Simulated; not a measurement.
## CH7BSeSi: structure from calculated spectroscopic constants

These gas-phase data were calculated for one isomer of CH7BSeSi at B3LYP-D3(BJ)/def2-SVP (harmonic, unscaled wavenumbers; equilibrium rotational constants with average atomic masses):

* rotational constants: 7.347, 1.865, 1.528 GHz
* all wavenumbers above 1500 cm⁻¹: 3121, 3071, 3010, 2598, 2241, 2239, 2227

Candidates:

(1) `CB[Se][SiH3]`, a singlet
(2) `B[Se][SiH2]C`, a singlet

Question: Which structure fits?

Answer: Candidate (1). 1 mode lies between 2350 and 2900 cm⁻¹, one for each B–H bond, while (2) has 2.

The same quantities for all candidates:

|  | rotational constants (GHz) | wavenumbers above 1500 cm⁻¹ | E above the lowest, B3LYP-D3(BJ)/def2-SVP (kcal/mol) |
| --- | --- | --- | --- |
| (1) | 7.347, 1.865, 1.528 | 3121, 3071, 3010, 2598, 2241, 2239, 2227 | 0.0 |
| (2) | 6.32, 2.005, 1.75 | 3137, 3125, 3033, 2692, 2577, 2233, 2225 | 2.0 |

Each candidate is one conformer. Programs: an electronic-structure code.

Time and hardware: 4 timed runs behind this (inputs of 11 atoms) took 24 s to 2.7 min of wall time each, on 2 threads of Arm Neoverse V1. The hosts were shared with other jobs. The program was a development build.
